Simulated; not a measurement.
Basis sets compared for Al(SMe2)H3 (C₂H₉AlS). The state is a singlet with charge 0. Geometry r2SCAN-D4/def2-SVP. The program on 4 threads of Arm Neoverse V1 on a shared host; times are rough, and most runs start from earlier orbitals.

Cartesian coordinates in Å:
```
Al 1.335 -0.690 -1.380
S 0.552 0.224 0.776
C -0.761 -0.964 1.173
C -0.434 1.630 0.191
H -1.382 -1.151 0.284
H -1.366 -0.581 2.007
H -0.263 -1.895 1.476
H -1.070 1.321 -0.651
H -1.037 2.029 1.019
H 0.278 2.395 -0.148
H 1.974 -2.062 -0.855
H 2.295 0.511 -1.828
H -0.121 -0.767 -2.063
```

Binding counts from free atoms (Al doublet, S triplet, C triplet, H doublet) in the same basis, without a counterpoise term.

```
                            level  functions  energy (Eh)  HOMO (eV)  LUMO (eV)  binding per atom (eV)  wall time
                  PBE-D4/def2-SVP        109    -721.5420      -6.27      -0.64                   3.37        1 s
                 PBE-D4/def2-TZVP        190    -721.8609      -6.33      -1.02                   3.36      1.7 s
r2SCAN-D4/def2-TZVP (with forces)        190    -722.1810      -6.63      -0.75                   3.35        4 s
                 PBE0-D4/def2-SVP        109    -721.6238      -7.54       0.37                   3.34      1.2 s
                PBE0-D4/def2-TZVP        190    -721.9369      -7.58      -0.03                   3.34      2.3 s
```

Q: Estimate the rows for PBE-D4/def2-TZVPD, r2SCAN-D4/def2-TZVPD, PBE0-D4/def2-TZVPD.

A: 
```json
{"level": "PBE-D4/def2-TZVPD", "functions": "244", "energy (Eh)": "-721.8619", "HOMO (eV)": "-6.35", "LUMO (eV)": "-1.16", "binding per atom (eV)": "3.36", "wall time": "2.7 s"}
{"level": "r2SCAN-D4/def2-TZVPD", "functions": "244", "energy (Eh)": "-722.1818", "HOMO (eV)": "-6.64", "LUMO (eV)": "-0.83", "binding per atom (eV)": "3.35", "wall time": "5.5 s"}
{"level": "PBE0-D4/def2-TZVPD", "functions": "244", "energy (Eh)": "-721.9377", "HOMO (eV)": "-7.58", "LUMO (eV)": "-0.26", "binding per atom (eV)": "3.34", "wall time": "3.6 s"}
```
